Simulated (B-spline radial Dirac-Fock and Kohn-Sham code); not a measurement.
# Photoelectron lines of Rb⁵⁺ at 139 eV

System: the Rb⁵⁺ ion in the configuration [Ar] 3d10 4s2 4p2.

The run's input, task.json:

```json
{"items": [{
  "Z": 37,
  "q": 5,
  "cfg": [[1, 0, 2], [2, 0, 2], [2, 1, 6], [3, 0, 2], [3, 1, 6], [3, 2, 10], [4, 0, 2], [4, 1, 2]],
  "A": 85,
  "rrms": 4.2036,
  "do": ["binding", "quiet", "photo"],
  "hv": [43.9, 60, 80, 139.0, 200, 1000, 1080.0, 4000, 5950.0, 7390.0, 12000, 17479.3, 36500.0, 75800.0, 80000, 177000.0]
}]}
```

Run with: `python xray_run.py task.json out`

These are calculated numbers from a radial atomic solver; the model is a relativistic central-field model (Hartree-Slater potential of the initial state, Latter tail, multipole expansion of the photon field, Dirac-Fock thresholds). The asymmetry parameter β is from the dipole term alone. Kinetic energies are from the vacuum level. Open shells are spread statistically over j, without multiplet splitting.

```csv
subshell,electrons,binding (eV),kinetic (eV),σ (kb),β
4s,2,100.1,38.92,?,?
4p1/2,0.67,82.47,56.53,44.4,0.59
4p3/2,1.33,81.23,57.77,100,0.63
```

Question: What are σ and β for 4s?

Answer: σ = 182 kb, the largest of all subshells and 56 % of the total, and β = 1.99.

At such low photon energies correlation between channels can change these cross sections by tens of per cent.
